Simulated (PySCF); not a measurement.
A failing input for Cl3Pt

```python
from pyscf import gto, scf

mol = gto.M(
    atom='Pt 0 0 -0.2299; Cl 0 0 2.0736; Cl 2.2866 0 -0.3949; Cl -2.2866 0 -0.3949',
    basis='sbkjc',
    ecp={'Pt': 'sbkjc', 'Cl': 'sbkjc'},
    charge=0,
    spin=2,
    symmetry=True,
    verbose=4,
)
mf = scf.ROHF(mol)
mf.level_shift = 0.3
mf = mf.newton()
mf.kernel()
mf.dip_moment()
print('orbital energies (hartree):', mf.mo_energy[..., max(0, mol.nelec[1]-3):mol.nelec[0]+3].round(4))
```

```bash
$ OMP_NUM_THREADS=1 python input.py
```

The log, shortened:

```
RuntimeError: Electron number 39 and spin 2 are not consistent
Note mol.spin = 2S = Nalpha - Nbeta, not 2S+1
```

**Question.** Which setting is at fault, why, and what does a mended input give?

**Answer.** The spin (2S) (2): the number of electrons and the number of unpaired electrons must both be even or both be odd. With this edit
```diff
-     spin=2,
+     spin=1,
```
the run finishes: E(SCF) = -162.760535 Eh, 9 cycles, μ(SCF) = 1.98 D.

No search for the lowest solution was made, and open d or f shells often end in a higher one.
